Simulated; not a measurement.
All values below come from B3LYP-D3(BJ)/def2-SVPD // PBE-D3(BJ)/def2-SVP run with an electronic-structure code. Gas-phase values, no solvent. One relaxed conformer stands for a flexible species; it need not be the lowest. B3LYP has the VWN-RPA correlation part, as in Gaussian.

Reference species: diberyllocene Be2Cp2 (neutral, multiplicity 1).

- vertical electron affinity (Delta-SCF) = -1.03 eV (the anion is unbound, so this value depends on the basis set)
- LUMO = 0.35 eV
- HOMO–LUMO gap = 5.56 eV
- vertical ionisation energy (Delta-SCF) = 7.21 eV

After one change: the vertical electron affinity (Delta-SCF) rises by about 1.1 eV; the LUMO decreases by 1.24 eV; the HOMO–LUMO gap falls by 1.30 eV; the vertical ionisation energy (Delta-SCF) drops by 0.08 eV.

Q: What was changed between the two runs? The new species is one of these.
A) Cd2Cp2
B) dilithium silole Li2[C4H4Si]
C) Zn2Cp2
D) Mg2Cp2

A: B, dilithium silole Li2[C4H4Si]
